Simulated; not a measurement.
Results of a calculation; reference values are marked as such.
Question: Ts I, 117 electrons, occupied as [Rn] 5f14 6d10 7s2 7p5 (a chosen configuration; the ground configuration is not known). Code: a radial shooting solver on a logarithmic mesh with Libxc functionals. Model: scalar-relativistic Kohn-Sham, LDA (Slater exchange, Perdew-Wang correlation), spin-polarised, spherical densities, finite nucleus; open shells are filled with parallel spins first (spin-orbit coupling, left out, can overturn this in heavy ions); Fermi nuclear charge, rms radius 6.13 fm (estimated from 0.836 A^(1/3) + 0.57 fm); hard spherical wall at 1.5 bohr. Some entries of the table are withheld. Estimate them.

| orbital | occ. | eigenvalue (Ry) | <r^2> (bohr^2) | r(max) (bohr) |
|---|---|---|---|---|
| 1s up | 1 | -15938.13 | 0.0001194 | 0.004623 |
| 1s down | 1 | -15938.11 | 0.0001194 | 0.004623 |
| 2s up | 1 | -3306.181 | 0.001726 | 0.03130 |
| 2s down | 1 | -3306.169 | 0.001726 | 0.03130 |
| 2p up | 3 | -2393.106 | 0.001902 | 0.02997 |
| 2p down | 3 | -2393.092 | 0.001902 | 0.02997 |
| 3s up | 1 | -883.9056 | 0.01136 | 0.09158 |
| 3s down | 1 | -883.8939 | 0.01136 | 0.09159 |
| 3p up | 3 | -642.0201 | 0.01425 | 0.1019 |
| 3p down | 3 | -642.0082 | 0.01425 | 0.1019 |
| 3d up | 5 | -508.6465 | 0.01230 | 0.08488 |
| 3d down | 5 | -508.6352 | 0.01230 | 0.08488 |
| 4s up | 1 | -247.2884 | 0.05079 | 0.2036 |
| 4s down | 1 | -247.2736 | 0.05079 | 0.2036 |
| 4p up | 3 | -169.3606 | 0.06668 | 0.2323 |
| 4p down | 3 | -169.3453 | 0.06668 | 0.2323 |
| 4d up | 5 | -118.8590 | 0.07231 | 0.2357 |
| 4d down | 5 | -118.8431 | 0.07231 | 0.2357 |
| 4f up | 7 | -73.63839 | 0.06484 | 0.1978 |
| 4f down | 7 | -73.62321 | 0.06483 | 0.1978 |
| 5s up | 1 | -56.98960 | 0.1951 | 0.4048 |
| 5s down | 1 | -56.96561 | 0.1951 | 0.4048 |
| 5p up | 3 | -31.15336 | 0.2734 | 0.4723 |
| 5p down | 3 | -31.12958 | 0.2734 | 0.4723 |
| 5d up | 5 | -12.89654 | 0.3566 | 0.5220 |
| 5d down | 5 | -12.87055 | 0.3565 | 0.5219 |
| 6s up | 1 | -2.74875 | 0.7349 | 0.8085 |
| 6s down | 1 | -2.71399 | 0.7349 | 0.8087 |
| 5f up | 7 | 3.39257 | 0.4868 | 0.5778 |
| 5f down | 7 | 3.42165 | 0.4866 | 0.5776 |
| 6p up | 3 | 5.21993 | 0.8990 | 0.9545 |
| 6p down | 3 | 5.25355 | 0.8988 | 0.9543 |
| 6d up | 5 | 12.72965 | 0.9736 | 1.046 |
| 6d down | 5 | 12.76368 | 0.9732 | 1.045 |
| 6f up | 0 | 21.42108 | 0.9587 | 1.112 |
| 6f down | 0 | 21.45690 | 0.9584 | 1.111 |
| 7s up | 1 | 21.62269 | (1) | 1.180 |
| 7s down | 1 | 21.67080 | (2) | 1.180 |
| 7p up | 3 | 31.56518 | 0.9661 | 1.225 |
| 7p down | 2 | 31.61861 | 0.9661 | 1.225 |
| 7d up | 0 | 40.80519 | 0.9305 | 1.250 |
| 7d down | 0 | 40.85620 | 0.9308 | 1.250 |

Answer: 
(1) 7s up <r^2> (bohr^2): 0.9989
(2) 7s down <r^2> (bohr^2): 0.9984

The calculation behind this took 0.33 s on one thread (processor not recorded).
